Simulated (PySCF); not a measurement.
An excited-state table with gaps

Species: C8H8.
Structure used (GFN2-xTB), in Å, numbered top down from 1:
```xyz
16
C8H8 angstrom
C      0.8751    2.8841    0.2793
C      0.4371    1.7803    0.1221
C     -0.0911    0.4611   -0.0675
C     -1.4168    0.2220    0.5528
C     -1.9792   -0.9675    0.6876
C      0.2361   -0.2245   -1.4096
C      0.8851   -0.6521   -0.1794
C      1.7188   -1.4388    0.4464
H      1.2578    3.8505    0.4193
H     -1.9222    1.1138    0.8996
H     -1.4902   -1.8721    0.3641
H     -2.9519   -1.0827    1.1333
H      0.8077    0.3416   -2.1323
H     -0.5346   -0.8487   -1.8407
H      2.2795   -2.1972   -0.0774
H      1.8811   -1.3608    1.5091
```

Computed, not measured: TDDFT PBE0/def2-SVPD, vertical, gas phase, core orbitals frozen in the response in PySCF 2.14.0, density-fitted response routines.

Orbital energies (eV): HOMO-3 -8.34, HOMO-2 -7.89, HOMO-1 -7.65, HOMO -7.00, LUMO -0.27, LUMO+1 -0.15, LUMO+2 0.81.

Lowest singlets, with some entries withheld (?).

| state | λ (nm) | f | main configurations (H = HOMO, L = LUMO) |
| --- | --- | --- | --- |
| S1 | ? | ? | ? |
| S2 | 207.4 | 0.081 | H→L+1 (79%) |
| S3 | 197.2 | 0.016 | H-2→L (51%), H-2→L+1 (16%), H-1→L+1 (14%) |
| S4 | 194.9 | 0.022 | H-1→L (36%), H-1→L+1 (28%), H-2→L (15%) |
| S5 | ? | ? | ? |
| S6 | 190.8 | 0.0029 | H-2→L+1 (59%), H-2→L (19%) |

Task: Fill in the withheld entries.

Result: 
- S1: λ = 229.1 nm; f = 0.0042; H→L (90%)
- S5: λ = 192.2 nm; f = 0.037; H-1→L+1 (40%), H-1→L (16%), H-3→L (16%)

Task: Where do the lowest triplets lie (Tamm–Dancoff)?

Result: T1 4.09 eV, H→L+1 (56%), H→L (12%), H-3→L+1 (10%); T2 4.37 eV, H-1→L (59%), H-3→L (21%). E(S1) − E(T1) = +1.32 eV.

Task: What is the mean static polarisability from the same response equations?

Result: 91.9 au (13.61 Å³), with principal values 74.8, 90.1 and 110.7 au.

Task: How far apart are S5 and S6, in eV and cm⁻¹?

Result: 6.498 − 6.451 = 0.047 eV, or about 380 cm⁻¹.

One conformer stands for the species.

The TDDFT PBE0/def2-SVPD run behind this (16 atoms in its input) needed 60 s of wall time on one thread of Arm Neoverse N1, with a peak memory of 0.91 GiB. The host was shared with other jobs.
